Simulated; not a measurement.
Results of a calculation; reference values are marked as such.
Mn I, configuration [Ar] 3d5 4s1.5 4p0.5 (fractional occupations, a model configuration). Code: a radial shooting solver on a logarithmic mesh with Libxc functionals. Model: scalar-relativistic Kohn-Sham, PBE, spin-polarised, spherical densities, point nucleus; open shells are filled with parallel spins first.

Local quantities along the radius. ELF = 1/(1 + alpha^2) is the electron localisation function; alpha = (tau - tau_W)/tau_unif compares the Pauli kinetic energy density with that of the uniform gas (summed over spins); s = |grad rho|/(2 (3 pi^2)^(1/3) rho^(4/3)) is the reduced gradient. tau is taken from the large components.

r (bohr),ELF,alpha,s
0.004764,1.000,0.01751,0.4433
0.005502,1.000,0.01830,0.4419
0.006354,1.000,0.01930,0.4423
0.007338,1.000,0.02057,0.4443
0.008475,1.000,0.02217,0.4482
0.009787,0.999,0.02421,0.4540
0.0113,0.999,0.02683,0.4619
0.01305,0.999,0.03024,0.4721
0.01508,0.999,0.03475,0.4850
0.01741,0.998,0.04083,0.5009
0.02027,0.998,0.04976,0.5215
0.02341,0.996,0.06182,0.5452
0.02703,0.994,0.07937,0.5736
0.03122,0.989,0.1057,0.6071
0.03606,0.979,0.1464,0.6461
0.04164,0.957,0.2114,0.6894
0.04809,0.909,0.3172,0.7343
0.05554,0.807,0.4896,0.7728
0.06414,0.635,0.7585,0.7897
0.07408,0.441,1.125,0.7613
0.08555,0.312,1.486,0.6672
0.0988,0.275,1.625,0.5208
0.1141,0.328,1.432,0.3805
0.1318,0.464,1.076,0.3035
0.1522,0.630,0.7659,0.2992
0.1758,0.755,0.5698,0.3473
0.203,0.818,0.4713,0.4287
0.2344,0.830,0.4529,0.5349
0.2707,0.780,0.5317,0.6613
0.3126,0.612,0.7965,0.7878
0.3611,0.334,1.411,0.8381
0.417,0.175,2.169,0.6785
0.4816,0.196,2.025,0.3724
0.5562,0.398,1.229,0.2172
0.6423,0.652,0.7302,0.2466
0.7418,0.774,0.5396,0.3506
0.8567,0.801,0.4985,0.4779
0.9894,0.770,0.5458,0.6199
1.143,0.683,0.6815,0.7768
1.32,0.533,0.9363,0.9389
1.524,0.360,1.333,1.070
1.76,0.241,1.776,1.111
2.049,0.208,1.953,1.045
2.366,0.262,1.679,0.9758
2.733,0.380,1.276,0.9939
3.156,0.500,0.9991,1.121
3.645,0.557,0.8916,1.350
4.209,0.525,0.9509,1.683
4.861,0.407,1.207,2.142
5.614,0.248,1.743,2.774
6.484,0.121,2.696,3.668
7.488,0.052,4.285,4.993
8.648,0.020,6.963,7.085
9.987,0.007,11.94,10.63
11.53,0.002,22.66,17.02
13.32,0.000,49.55,29.27

On this mesh the ELF has minima near r = 0.099, 0.42, 2.0 bohr, which separate the shells, and maxima near 0.23 (0.83), 0.86 (0.80), 3.6 (0.56).

Time and hardware: the calculation behind this took 0.21 s on one thread of Intel Xeon Platinum 8488C. The host was shared, so the time is rough.
